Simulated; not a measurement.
Calculated with an electronic-structure code (gas phase, PBE0-D4/def2-TZVP geometries, no zero-point term in ΔE). CCSD(T)/CBS is the MP2 limit (def2-TZVPP, def2-QZVPP) plus CCSD(T) − MP2 in def2-TZVPP, frozen cores. Functionals use def2-TZVPP. HSE06 is defined as in plane-wave codes. For As, Ga outer-core shells are correlated without core-valence functions, which leaves a few kJ/mol of doubt a bond. Scalar relativity is left out up to krypton. One conformer a species, not always the lowest.

`FC[S][GaH2]` + `N[AsH2]` → `N[AsH][GaH2]` + `FCS`  (ligand exchange at a Ga–S bond)

```
         level  ΔE (kJ/mol)
   LDA (SPW92)         45.1
     revPBE-D4         44.8
         HSE06         45.5
CCSD/CBS(def2)         49.7
```

Task: What does CCSD(T)/CBS give? (Estimate.)

Result: Computed: +49.9 kJ/mol. The listed levels differ from it by -4.8, -5.1, -4.4, -0.2 kJ/mol.

Largest T1 diagnostic among the species: 0.013.

Leaving LDA and LC-ωPBE aside and taking each functional with its dispersion term where it has one, the values, not all of them listed here, spread over 12.3 kJ/mol, from PBE-D4 to B97M-V. At CCSD(T), def2-SVP lies +9.5 kJ/mol from the extrapolated value and def2-TZVPP +0.3 kJ/mol.

CCSD(T)/CBS has its own doubt, a few kJ/mol and more with outer-core shells, so smaller differences from it don't rank the levels.

Wall times of runs on species here (6 to 8 atoms): revPBE-D4/def2-TZVPP single point (4 runs), 1.1 to 1.6 s each; PBE0-D4/def2-TZVP vibrational analysis (4 runs), 38 to 95 s each. They ran on 2 to 4 threads of various Arm Neoverse and Intel Xeon processors. The hosts were shared, so the times are rough. The program was a development build.
